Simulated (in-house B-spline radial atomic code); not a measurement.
U3+: [Rn] 5f3

Level of theory: Dirac-Kohn-Sham B97-1, spherical fractional occupations, Fermi nucleus of rms radius 5.8571 fm; calculated with a radial B-spline atomic code at the basis-set limit.

Screening seen three ways: the hydrogenic charge with the same mean radius, Z_r = [3n² - l(l+1)]/(2<r>), the one with the same energy, Z_e = n√(-2ε), and Slater's rules. Values are occupation-weighted means over j. An effective charge above Z reflects the relativistic contraction of the inner shells.

```csv
shell,electrons,ε (eV),<r> (bohr),Z_r,Z_e,Slater
1s,2,-115830,0.01366,109.80,92.27,91.70
2s,2,-21694,0.05655,106.10,79.86,87.85
2p,6,-18380,0.0526,95.06,73.51,87.85
3s,2,-5511.5,0.1472,91.70,60.38,80.75
3p,6,-4572.1,0.1505,83.05,54.99,80.75
3d,10,-3609.4,0.1384,75.89,48.86,70.85
4s,2,-1430.4,0.3201,74.97,41.01,64.25
4p,6,-1117.6,0.3426,67.14,36.25,64.25
4d,10,-760.23,0.358,58.66,29.90,52.85
4f,14,-401.83,0.3549,50.71,21.74,41.45
5s,2,-338.79,0.6688,56.07,24.95,34.35
5p,6,-240.05,0.7479,48.80,21.00,34.35
5d,10,-124.72,0.8851,38.98,15.14,20.85
6s,2,-72.711,1.472,36.69,13.87,11.70
6p,6,-47.756,1.77,29.94,11.24,11.70
5f,3,-24.374,1.436,21.94,6.69,13.30
```

The least bound orbital is 5f7/2 at -24.02 eV, while the most diffuse is 6p3/2 (<r> = 1.841 bohr against 1.451 bohr): energy order and size order differ.

Spin-orbit splittings of the orbital energies (j = l + 1/2 above j = l - 1/2 when positive): 2p 3827 eV, 3p 883.5 eV, 3d 179.1 eV, 4p 231.1 eV, 4d 42.59 eV, 4f 11.07 eV, 5p 54.73 eV, 5d 8.164 eV, 6p 9.438 eV, 5f 0.8321 eV.

For the 1s electron the small component carries 12.7 % of the norm, the zero-frequency Breit interaction raises the level by 511 eV, self-energy by 350.3 eV, and vacuum polarisation lowers it by 87.28 eV.

Caution: exact exchange at fractional occupations of open shells leaves self-interaction of up to several eV.

Run time: the run behind this took 3.6 s (wall time) on one thread (processor not recorded).
